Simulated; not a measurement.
`BCB(N)[SiH3]` + H–F → `NB(F)[SiH3]` + `BC` at 600 K and 1 bar (ligand exchange at a B–C bond).

Isolated molecules relaxed with PBE0-D4/def2-TZVP; ΔE leaves out vibrations. CBS: MP2 limit from def2 TZ/QZ plus the TZ coupled-cluster correction, frozen cores. This one scheme is used for every species. Each species was taken in one conformer, which may not be the lowest.

```tsv
species	CCSD(T)/CBS energy (Eh)	H − E (kJ/mol)	S (J/(mol·K))
`BCB(N)[SiH3]`	-436.86385	350.1	485.9
H–F	-100.39570	42.3	194.0
`NB(F)[SiH3]`	-471.46894	208.2	399.6
`BC`	-65.83255	180.5	296.9
```

H − E and S are ideal-gas, rigid-rotor, harmonic terms from PBE0-D4/def2-TZVP, for one conformer and one mirror image of each species. 1 Eh = 2625.50 kJ/mol, R = 8.31446 J/(mol·K).

Task: By hand: ΔE, ΔH, ΔS and ΔG.

Result: ΔE = (-471.46894) + (-65.83255) − (-436.86385) − (-100.39570) = -0.04194 Eh = -110.1 kJ/mol. Δ(H − E) = 208.2 + 180.5 − 350.1 − 42.3 = -3.7, so ΔH = -113.8 kJ/mol. ΔS = 399.6 + 296.9 − 485.9 − 194.0 = 16.6 J/(mol·K). ΔG = -113.8 − 600 × (16.6)/1000 = -123.8 kJ/mol.

Task: By hand: the equilibrium constant, and the temperature at which ΔG would vanish if ΔH and ΔS stayed fixed.

Result: log₁₀ K = −ΔG/(RT ln 10) = 10.8. ΔH and −TΔS have one sign here, so there is no such temperature.

ΔH outweighs TΔS. A doubt of 5 kJ/mol in ΔE shifts log₁₀ K by 0.4 here. Other conformers and mirror images would add mixing entropy, several J/(mol·K) or more a flexible species. Modes under 60 cm⁻¹, often nearly free rotors, make the harmonic entropy too high. These are equilibria of isolated gas molecules and say nothing of rates. Largest T1 diagnostic: 0.013 (customary marks: 0.02 for closed shells, 0.045 for open ones).

Wall-clock times of runs on species here (2 to 14 atoms): PBE0-D4/def2-TZVP relaxation (4 runs), 0.76 to 70 s each; PBE0-D4/def2-TZVP vibrational analysis (4 runs), 1.2 s to 2.3 min each. They ran on 2 to 4 threads of Arm Neoverse V2 or Intel Xeon Platinum 8581C (where recorded). Some hosts were shared with other jobs. The program was a development build.
